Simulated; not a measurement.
Values are calculated unless marked as measured or tabulated.
Problem. Species: Rf4+. Configuration: [Rn] 5f13 7p1 (not the ground configuration). Code: a radial shooting solver on a logarithmic mesh with Libxc functionals. Model: Dirac Kohn-Sham, PBEsol, spin-unpolarised, spherical densities, point nucleus; open shells are shared between the two j in proportion to 2j + 1. Some entries of the table are withheld. Estimate them.

orbital,occ.,eigenvalue (hartree),<1/r> (bohr^-1),<r^2> (bohr^2)
1s1/2,2,-5798.527,158.3,0.0001799
2s1/2,2,-1139.044,41.23,0.002596
2p1/2,2,(1),40.97,0.001734
2p3/2,4,(2),26.31,0.002889
3s1/2,2,-299.6192,14.67,0.01697
3p1/2,2,-282.7942,14.51,0.01505
3p3/2,4,-219.8292,10.61,0.02106
3d3/2,4,-194.9654,10.51,0.01555
3d5/2,6,-183.3052,9.846,0.01710
4s1/2,2,-82.95867,6.267,0.07697
4p1/2,2,-75.16283,6.135,0.07569
4p3/2,4,-57.76556,4.800,0.1008
4d3/2,4,-45.96114,4.631,0.09716
4d5/2,6,-42.96121,4.395,0.1046
4f5/2,6,-27.40627,4.168,0.09260
4f7/2,8,-26.55368,4.079,0.09596
5s1/2,2,-21.04933,2.863,0.3080
5p1/2,2,-17.76997,2.743,0.3260
5p3/2,4,-13.08991,2.226,0.4341
5d3/2,4,-8.41465,2.011,0.5120
5d5/2,6,-7.73127,1.914,0.5543
6s1/2,2,-4.56948,1.217,1.408
6p1/2,2,-3.52718,1.099,1.681
6p3/2,4,-2.69935,0.8906,2.363
5f5/2,5.57143,-2.46683,(3),0.9559
5f7/2,7.42857,-2.35144,(4),1.008
7p1/2,0.333333,-1.17700,0.4509,8.929
7p3/2,0.666667,-1.02140,0.3921,11.55

Solution. 
(1) 2p1/2 eigenvalue (hartree): -1101.536
(2) 2p3/2 eigenvalue (hartree): -836.6956
(3) 5f5/2 <1/r> (bohr^-1): 1.461
(4) 5f7/2 <1/r> (bohr^-1): 1.421

Timing: the run behind this took 0.22 s on one thread (processor not recorded).
